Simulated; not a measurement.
Program: an electronic-structure code. Geometries: PBE0-D4/def2-TZVP. ΔE: electronic, gas phase. CCSD(T)/CBS adds triple-zeta CCSD(T) − MP2 to the extrapolated MP2 energy (def2 sets, frozen cores). Functionals use def2-TZVPP. B3LYP here is the variant with VWN-RPA as its local correlation; programs differ in this. def2 core potentials past Kr. For Ge, Sn outer-core shells are correlated without core-valence functions, which leaves a few kJ/mol of doubt a bond. Scalar relativity is left out up to krypton. Each species was taken in one conformer, which may not be the lowest.

Reaction (redistribution): `C[O][SnH]([SH])[Cl]` + `C[S][Ge][F]` → `C[O][SnH]([Cl])[S]C` + `[F][Ge][SH]`

Q: Is it downhill or uphill in electronic energy at CCSD(T)/CBS, and by how much? (Best estimate.)

A: the program gave: Nearly level: ΔE = +0.03 eV.

Q: What do these levels give: ωB97X-V, PBE, PBE0, B3LYP, MP2/CBS(def2), CCSD/CBS(def2)? (Best estimate.)

A: The calculation gave: ωB97X-V 0.04, PBE 0.07, PBE0 0.06, B3LYP 0.06, MP2/CBS(def2) 0.02, CCSD/CBS(def2) 0.02 eV.

Largest T1 diagnostic among the species: 0.015.

Wall-clock times of runs on species here: PBE0-D4/def2-TZVP vibrational analysis (3 runs), 18 s to 2.4 min each. They ran on 4 threads of Arm Neoverse V1 or Intel Xeon Platinum 8488C (where recorded). Some shared hosts; development build.
